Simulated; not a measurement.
P I, configuration [He] 2s2 2p4 3s2 3p3 4f2 (not the ground configuration).

All-electron calculation, non-relativistic Kohn-Sham, SCAN, spin-unpolarised, spherical densities, point nucleus; meta-GGA in the generalised Kohn-Sham scheme. Program: a radial shooting solver on a logarithmic mesh with Libxc functionals.

Energy parts (eV):
total: -8969.545
kinetic: 8958.078
electron-nucleus: -20800.676
Hartree: 3433.282
exchange-correlation: -560.228

Orbitals (lengths in bohr, moments of r in powers of bohr):
| orbital | occ. | eigenvalue (eV) | <1/r> |
|---|---|---|---|
| 1s | 2 | -2177.803 | 14.57 |
| 2s | 2 | -237.1255 | 2.966 |
| 2p | 4 | -189.9435 | 2.873 |
| 3s | 2 | -36.7679 | 0.8867 |
| 3p | 3 | -25.3409 | 0.8038 |
| 4f | 2 | -0.5646 | 0.1022 |

The highest occupied level is 4f at -0.565 eV. Summed over all electrons, <r^2> = 304.3 bohr^2, which gives a Langevin (diamagnetic) susceptibility term of -241 x 10^-6 cm^3/mol. Virial ratio -V/T = 2.00128. The density falls to 0.001 e/bohr^3 at r = 3.42 bohr. The electron density at the nucleus is 2215 e/bohr^3.

Time and hardware: the calculation behind this took 0.08 s of wall time on one thread (processor not recorded).
